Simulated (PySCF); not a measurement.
AlAsF₂H₄O, neutral, multiplicity 1. Atoms are numbered in the order given.

```xyz
9

Al    -0.0278     0.5649     0.9890
F      1.5280     0.3214     1.5577
F     -1.2164    -0.2897     1.8015
O     -0.4233     2.0273     0.2008
H     -0.5186     2.9008     0.5820
As     0.0400    -0.7157    -1.2047
H      0.3403    -2.1869    -1.2526
H      1.0146    -0.2401    -2.2422
H     -1.2137    -0.7019    -2.0295
```

Geometry: ωB97X-D3(BJ)/def2-SVP. A frequency run showed that this geometry is not a minimum. The structure was generated by enumeration; whether it is a known compound was not checked. Other conformers were not sampled.

These are IEF-PCM-B3LYP/def2-SVP run with PySCF 2.14.0 values and carry that method's errors.

The values are the electrostatic part of the solvation free energy, E(continuum) − E(gas) at the gas-phase geometry, in a cavity of scaled van der Waals radii (PySCF's table); cavitation and dispersion terms are not included. A continuum can't describe solvent molecules that bind to the metal. In vacuum the orbital gap is 7.64 eV. The dipole moment in vacuum is 4.18 D.

```json
[
 {"solvent": "water", "ε": "78.36", "ΔG(elec) (kcal/mol)": "-12.8", "dipole (D)": "4.95", "gap (eV)": "8.40"},
 {"solvent": "N,N-dimethylformamide", "ε": "37.22", "ΔG(elec) (kcal/mol)": "-12.6", "dipole (D)": "4.94", "gap (eV)": "8.39"},
 {"solvent": "ethylethanoate", "ε": "5.99", "ΔG(elec) (kcal/mol)": "-10.2", "dipole (D)": "4.81", "gap (eV)": "8.29"}
]
```
